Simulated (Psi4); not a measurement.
C₅H₅Tl, charge +2, singlet, at the geometry of the source list (a state made from the parent by changing its charge) (core potentials on Tl); BLYP/def2-SVP in Psi4 1.11.

The Psi4 input:
```
memory 2 GB

molecule {
2 1
  Tl    1.53740000    0.15470000   -1.58260000
  C     0.38200000   -1.04520000    0.47540000
  C    -0.63260000   -0.90450000   -0.49570000
  C    -0.91450000    0.47210000   -0.63620000
  C    -0.07470000    1.18170000    0.24900000
  C     0.72630000    0.24360000    0.93660000
  H     0.71050000   -1.97410000    0.90830000
  H    -1.20550000   -1.70820000   -0.92630000
  H    -1.73780000    0.88990000   -1.18940000
  H    -0.15210000    2.22960000    0.48190000
  H     1.36110000    0.46030000    1.77900000
}

set basis def2-svp

energy('blyp')
print_variables()
```

Problem. What does Psi4 print? Leave out banner, timings and long lists.

Solution. 
```
   => Loading Basis Set <=

    Name: DEF2-SVP
    Role: ORBITAL
    Keyword: BASIS

    !!!  WARNING: ECP capability is in beta. Please check occupations closely.  !!!

         ---------------------------------------------------------
                                   SCF
               by Justin Turney, Rob Parrish, Andy Simmonett
                          and Daniel G. A. Smith
                              RKS Reference
         ---------------------------------------------------------

  ==> Geometry <==

    Molecular point group: c1
    Full point group: C1

    Geometry (in Angstrom), charge = 2, multiplicity = 1:

       Center              X                  Y                   Z               Mass
    ------------   -----------------  -----------------  -----------------  -----------------
         TL           0.396961415882     0.039970048206    -0.408653054417   204.974427800000
         C           -0.758438584118    -1.159929951794     1.649346945583    12.000000000000
         C           -1.773038584118    -1.019229951794     0.678246945583    12.000000000000
         C           -2.054938584118     0.357370048206     0.537746945583    12.000000000000
         C           -1.215138584118     1.066970048206     1.422946945583    12.000000000000
         C           -0.414138584118     0.128870048206     2.110546945583    12.000000000000
         H           -0.429938584118    -2.088829951794     2.082246945583     1.007825032230
         H           -2.345938584118    -1.822929951794     0.247646945583     1.007825032230
         H           -2.878238584118     0.775170048206    -0.015453054417     1.007825032230
         H           -1.292538584118     2.114870048206     1.655846945583     1.007825032230
         H            0.220661415882     0.345570048206     2.952946945583     1.007825032230

  Running in c1 symmetry.

  Rotational constants: A =      0.14993  B =      0.05049  C =      0.05049 [cm^-1]
  Rotational constants: A =   4494.67936  B =   1513.70432  C =   1513.59539 [MHz]
  Nuclear repulsion =  291.756969064485418

  Charge       = 2
  Multiplicity = 1
  Electrons    = 54
  Nalpha       = 27
  Nbeta        = 27

  ==> Algorithm <==

  SCF Algorithm Type is DF.
  DIIS enabled.
  MOM disabled.
  Fractional occupation disabled.
  Guess Type is SAD.
  Energy threshold   = 1.00e-06
  Density threshold  = 1.00e-06
  Integral threshold = 1.00e-12

  ==> Primary Basis <==

  Basis Set: DEF2-SVP
    Blend: DEF2-SVP
[...]
   @DF-RKS iter  89:  -364.94312069000716   -1.19195e-02   1.76922e-03 DIIS/ADIIS
   @DF-RKS iter  90:  -364.93608488168451    7.03581e-03   1.99840e-03 DIIS/ADIIS
   @DF-RKS iter  91:  -364.93690009734104   -8.15216e-04   1.98458e-03 DIIS/ADIIS
   @DF-RKS iter  92:  -364.92935276640185    7.54733e-03   2.21624e-03 DIIS/ADIIS
   @DF-RKS iter  93:  -364.90971106214874    1.96417e-02   2.72982e-03 DIIS/ADIIS
   @DF-RKS iter  94:  -364.91731876910518   -7.60771e-03   2.54262e-03 DIIS/ADIIS
   @DF-RKS iter  95:  -364.89809345290803    1.92253e-02   2.98355e-03 DIIS/ADIIS
   @DF-RKS iter  96:  -364.92600751324625   -2.79141e-02   2.29939e-03 DIIS/ADIIS
   @DF-RKS iter  97:  -364.92113193641802    4.87558e-03   2.43406e-03 DIIS/ADIIS
   @DF-RKS iter  98:  -364.94294724763199   -2.18153e-02   1.76519e-03 DIIS/ADIIS
   @DF-RKS iter  99:  -364.94383590933836   -8.88662e-04   1.74147e-03 DIIS/ADIIS
   @DF-RKS iter 100:  -364.92167109799709    2.21648e-02   2.43195e-03 DIIS/ADIIS

PsiException: Could not converge SCF iterations in 100 iterations.

  Failed to converge.

Traceback (most recent call last):
  File "psi4", line 375, in <module>
  File "<string>", line 31, in <module>
  File "site-packages/psi4/driver/driver.py", line 533, in energy
  File "site-packages/psi4/driver/procrouting/proc.py", line 2760, in run_scf
  File "site-packages/psi4/driver/procrouting/proc.py", line 2047, in scf_helper
  File "site-packages/psi4/driver/procrouting/scf_proc/scf_iterator.py", line 93, in scf_compute_energy
  File "site-packages/psi4/driver/procrouting/scf_proc/scf_iterator.py", line 86, in scf_compute_energy
  File "site-packages/psi4/driver/procrouting/scf_proc/scf_iterator.py", line 609, in scf_iterate

psi4.driver.p4util.exceptions.SCFConvergenceError: Could not converge SCF iterations in 100 iterations.

Printing out the relevant lines from the Psithon --> Python processed input file:
      H    -0.15210000    2.22960000    0.48190000
      H     1.36110000    0.46030000    1.77900000
    """)
    core.IO.set_default_namespace("")
    core.set_global_option("BASIS", "def2-svp")
--> energy('blyp')
    print_variables()

!-------------------------------------------------------!
!                                                       !
!  Could not converge SCF iterations in 100 iterations. !
!                                                       !
!-------------------------------------------------------!
```

Convergence was not reached.
